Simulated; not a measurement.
Values are calculated unless marked as measured or tabulated.
P, configuration [Ne] 3s1 3p3 4f1 (not the ground configuration). Level of theory: non-relativistic Kohn-Sham, r2SCAN, spin-unpolarised, spherical densities, point nucleus; meta-GGA in the generalised Kohn-Sham scheme (a radial shooting solver on a logarithmic mesh with Libxc functionals).

Unscreened Slater integrals over Kohn-Sham orbitals (cm^-1).

F0(4f,4f): 10688
F2(4f,4f): 6135.8
F4(4f,4f): 4150.2
F6(4f,4f): 3090.5
F0(4f,3p): 13140
F2(4f,3p): 368.97
G2(4f,3p): 8.2216
G4(4f,3p): 5.2343
F0(4f,3s): 13141
G3(4f,3s): 2.5998
F0(4f,2p): 13141
F2(4f,2p): 20.816
G2(4f,2p): 0.0064378
G4(4f,2p): 0.0040812
F0(3p,3p): 93684
F2(3p,3p): 47637
F0(3p,3s): 100050
G1(3p,3s): 66319
F0(3p,2p): 127370
F2(3p,2p): 19868
G0(3p,2p): 7869.0
G2(3p,2p): 7710.1
F0(3s,3s): 107960
F0(3s,2p): 143320
G1(3s,2p): 9799.6
F0(2p,2p): 416250
F2(2p,2p): 192110

Derived for the open shells (J is the average intra-shell exchange parameter used in DFT+U). 3p: J = F2/5 = 9527 cm^-1. 4f: F4/F2 = 0.676, F6/F2 = 0.504, J = (286 F2 + 195 F4 + 250 F6)/6435 = 518.5 cm^-1.

Run time: the calculation behind this took 0.31 s (wall time) on one thread (processor not recorded).
